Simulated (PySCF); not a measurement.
Molfile (atoms numbered from 1):
```
C7H14O2
     RDKit          3D

 23 22  0  0  0  0  0  0  0  0999 V2000
   -3.6802   -0.6703    0.6386 C   0  0  0  0  0  0  0  0  0  0  0  0
   -2.6814    0.4665    0.4943 C   0  0  0  0  0  0  0  0  0  0  0  0
   -1.3386    0.0159   -0.0640 C   0  0  0  0  0  0  0  0  0  0  0  0
   -0.3666    1.1672   -0.2254 C   0  0  0  0  0  0  0  0  0  0  0  0
    0.8733    0.7463   -0.7877 O   0  0  0  0  0  0  0  0  0  0  0  0
    1.7835    0.2457    0.0582 C   0  0  0  0  0  0  0  0  0  0  0  0
    1.6054    0.1368    1.2439 O   0  0  0  0  0  0  0  0  0  0  0  0
    3.0427   -0.1453   -0.6700 C   0  0  0  0  0  0  0  0  0  0  0  0
    4.0835   -0.7682    0.2378 C   0  0  0  0  0  0  0  0  0  0  0  0
   -4.6347   -0.3196    1.0590 H   0  0  0  0  0  0  0  0  0  0  0  0
   -3.2921   -1.4583    1.3035 H   0  0  0  0  0  0  0  0  0  0  0  0
   -3.8964   -1.1381   -0.3353 H   0  0  0  0  0  0  0  0  0  0  0  0
   -2.5225    0.9458    1.4763 H   0  0  0  0  0  0  0  0  0  0  0  0
   -3.1057    1.2509   -0.1579 H   0  0  0  0  0  0  0  0  0  0  0  0
   -0.8884   -0.7322    0.6091 H   0  0  0  0  0  0  0  0  0  0  0  0
   -1.4800   -0.4738   -1.0431 H   0  0  0  0  0  0  0  0  0  0  0  0
   -0.7594    1.9191   -0.9256 H   0  0  0  0  0  0  0  0  0  0  0  0
   -0.1782    1.6493    0.7466 H   0  0  0  0  0  0  0  0  0  0  0  0
    3.4232    0.7627   -1.1680 H   0  0  0  0  0  0  0  0  0  0  0  0
    2.7503   -0.8203   -1.4914 H   0  0  0  0  0  0  0  0  0  0  0  0
    3.7101   -1.7000    0.6866 H   0  0  0  0  0  0  0  0  0  0  0  0
    5.0030   -0.9975   -0.3197 H   0  0  0  0  0  0  0  0  0  0  0  0
    4.3383   -0.0905    1.0651 H   0  0  0  0  0  0  0  0  0  0  0  0
  1  2  1  0
  2  3  1  0
  3  4  1  0
  4  5  1  0
  5  6  1  0
  6  7  2  0
  6  8  1  0
  8  9  1  0
  1 10  1  0
  1 11  1  0
  1 12  1  0
  2 13  1  0
  2 14  1  0
  3 15  1  0
  3 16  1  0
  4 17  1  0
  4 18  1  0
  8 19  1  0
  8 20  1  0
  9 21  1  0
  9 22  1  0
  9 23  1  0
M  END
```

Geometry: PBE0-D3(BJ)/def2-SVP; GIAO absolute shieldings from PySCF, gas phase, non-relativistic, averaged over equivalent atoms.

At PBE/pcSseg-1 (223 basis functions, 58 s wall time on 1 thread of an Arm Neoverse V1, shared host):
```json
{"atoms": "C6", "σ (ppm)": "5.0"}
{"atoms": "C4", "σ (ppm)": "112.6"}
{"atoms": "C3", "σ (ppm)": "145.0"}
{"atoms": "C8", "σ (ppm)": "150.6"}
{"atoms": "C2", "σ (ppm)": "157.0"}
{"atoms": "C1", "σ (ppm)": "163.4"}
{"atoms": "C9", "σ (ppm)": "170.2"}
{"atoms": "O7", "σ (ppm)": "-91.2"}
{"atoms": "O5", "σ (ppm)": "107.3"}
{"atoms": "H17/H18", "σ (ppm)": "27.18"}
{"atoms": "H19/H20", "σ (ppm)": "28.96"}
{"atoms": "H15/H16", "σ (ppm)": "29.75"}
{"atoms": "H13/H14", "σ (ppm)": "30.09"}
{"atoms": "H10/H11/H12", "σ (ppm)": "30.17"}
{"atoms": "H21/H22/H23", "σ (ppm)": "30.19"}
```

Task: What do these become at PBE0/pcSseg-1?

Result: 
```csv
atoms,σ at PBE0/pcSseg-1,change
C6,5.8,+0.8
C4,118.9,+6.3
C3,151.2,+6.2
C8,155.6,+5.0
C2,163.1,+6.1
C1,168.2,+4.8
C9,174.7,+4.5
O7,-95.8,-4.6
O5,123.5,+16.2
H17/H18,27.35,+0.17
H19/H20,29.09,+0.13
H15/H16,29.85,+0.10
H13/H14,30.24,+0.15
H10/H11/H12,30.24,+0.07
H21/H22/H23,30.21,+0.02
```

The largest change is at O5 (ester alkoxy oxygen). Cost: 223 basis functions, 47 s wall time on 1 thread of an Arm Neoverse V1, shared host. The order of the carbon signals is the same at both levels.
